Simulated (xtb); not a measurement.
xtb input:

```bash
xtb mol.xyz --gfn 2 --ohess tight --chrg 0 --uhf 1
```
mol.xyz:
```
11

C     -2.29063301    -0.85545406     0.12211217
Si    -1.02426141     0.42066302    -0.31267513
O      0.49015849    -0.16594547    -0.05174582
Si     2.07776410     0.10194825     0.14922383
H     -2.19791388    -1.74483146    -0.55889452
H     -2.21213163    -1.20633120     1.10956111
H     -3.33252103    -0.48964508    -0.06583667
H     -1.15810552     0.85398591    -1.68412393
H     -1.18802775     1.63847277     0.58502458
H      2.66897077    -1.20103667     0.61519340
H      2.29217090     1.10111856     1.20648515
```

Problem. Which total energy does the run end on?

Solution. -13.27421 Eh (GFN2-xTB).
